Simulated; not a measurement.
Consider the redistribution: `O=CO[SiH2]CO` + `N[SiH2]F` → `N[SiH2]CO` + `O=CO[SiH2]F`.

Program: an electronic-structure code. Geometries: PBE0-D4/def2-TZVP. ΔE: electronic, gas phase. CBS: MP2 limit from def2 TZ/QZ plus the TZ coupled-cluster correction, frozen cores. Functionals use def2-TZVPP. B3LYP here is the variant with VWN-RPA as its local correlation; programs differ in this. Each species was taken in one conformer, which may not be the lowest.

`O=CO[SiH2]CO`:

Z-matrix (Å, degrees):
```
Si
C 1 1.879
O 1 1.704 2 111.1
H 1 1.478 2 110.8 3 -113.5
H 1 1.480 2 112.1 3 121.8
O 2 1.421 1 105.7 3 162.7
H 2 1.096 1 109.2 3 -76.1
H 2 1.099 1 110.0 3 41.7
C 3 1.327 1 119.4 2 60.5
H 6 0.960 2 108.9 1 170.2
O 9 1.199 3 124.7 1 -3.2
H 9 1.100 3 111.3 1 177.0
```

`N[SiH2]F`:

Cartesian coordinates in Å:
```
N 0.564 -0.808 0.357
Si -0.328 0.554 -0.117
F -0.963 0.460 -1.588
H 0.119 -1.657 0.662
H 1.499 -0.975 0.023
H 0.582 1.720 -0.144
H -1.473 0.704 0.808
```

`N[SiH2]CO`:

```xyz
11

N     0.256    1.536    0.146
Si   -0.585    0.236   -0.631
C    -0.058   -1.308    0.312
O     1.340   -1.273    0.551
H     0.621    2.285   -0.421
H    -0.083    1.899    1.024
H    -0.094    0.219   -2.033
H    -2.073    0.362   -0.627
H    -0.622   -1.396    1.255
H    -0.280   -2.213   -0.263
H     1.577   -0.347    0.686
```

`O=CO[SiH2]F`:

```xyz
8

O     1.849   -0.471    0.112
C     1.309    0.210   -0.706
O     0.001    0.503   -0.706
Si   -1.026   -0.139    0.449
F    -0.726    0.531    1.854
H     1.815    0.682   -1.559
H    -0.857   -1.599    0.551
H    -2.366    0.283    0.005
```

```tsv
level	ΔE (kJ/mol)	difference from CCSD(T)/CBS
B3LYP-D4	12.5	-0.1
ωB97X-V	13.2	0.6
B2PLYP	12.8	0.2
PBE	9.5	-3.1
MP2/def2-TZVPP	11.8	-0.8
CCSD/def2-TZVPP	12.5	-0.1
HF/def2-QZVPP	17.8	5.2
SCS-MP2/def2-QZVPP	13.1	0.5
HF/CBS(def2)	17.8	5.2
CCSD/CBS(def2)	13.7	1.1
CCSD(T)/CBS	12.6	0
```

Largest T1 diagnostic among the species: 0.015.

In def2-TZVPP, CCSD(T) changes the Hartree–Fock value by −6.3 kJ/mol (the triples alone add −1.0 kJ/mol) and MP2 changes it by −6.0 kJ/mol.

CCSD(T)/CBS has its own doubt, a few kJ/mol and more with outer-core shells, so smaller differences from it don't rank the levels.

Wall-clock times of runs on species here (7 to 12 atoms): PBE0-D4/def2-TZVPP single point (4 runs), 1.8 to 4.1 s each on 2 to 4 threads; B3LYP-D4/def2-TZVPP single point (4 runs), 2.4 to 6.5 s each on 2 to 4 threads; wB97X-V/def2-TZVPP single point (4 runs), 4.7 to 12 s each on 2 to 4 threads; PBE0-D4/def2-TZVP relaxation (4 runs), 12 to 38 s each on 2 to 4 threads; PBE0-D4/def2-TZVP vibrational analysis (3 runs), 43 s to 3.1 min each on 2 threads; CCSD(T)/def2-TZVPP single point (4 runs), 21 s to 7.9 min each on 2 to 4 threads. They ran on Arm Neoverse V1 or Arm Neoverse V2 (where recorded). Some hosts were shared with other jobs. The program was a development build.
